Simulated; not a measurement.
Species: the sulfur ion S14+. Configuration: 1s1.75 2p0.25 (fractional occupations, a model configuration).

All-electron calculation, scalar-relativistic Kohn-Sham, r2SCAN, spin-polarised, spherical densities, finite nucleus; open shells are filled with parallel spins first; meta-GGA in the generalised Kohn-Sham scheme; Fermi nuclear charge, rms radius 3.2611 fm. Program: a radial shooting solver on a logarithmic mesh with Libxc functionals.

Energy parts (eV):
total: -6108.580
kinetic: 6147.884
electron-nucleus: -12479.079
Hartree: 456.078
exchange-correlation: -233.462

Orbitals (lengths in bohr, moments of r in powers of bohr; r(max) is where P^2 peaks):
orbital  occ.  eigenvalue (eV)  <1/r>      <r^4>   r(max)      <r>
1s up       1        -3181.823  15.86  0.0003734  0.06281  0.09519
1s down  0.75        -3163.722  15.84  0.0003752  0.06289  0.09532
2p up    0.25        -710.1790  3.699    0.03628   0.2711   0.3397

The highest occupied level is 2p up at -710.18 eV. Spin moment in Bohr magnetons: 0.5.

Run on one thread of a shared host, so times are rough (Arm Neoverse V2): 0.04 s of CPU time, 0.04 s wall, 11 iterations on 2189 mesh points.
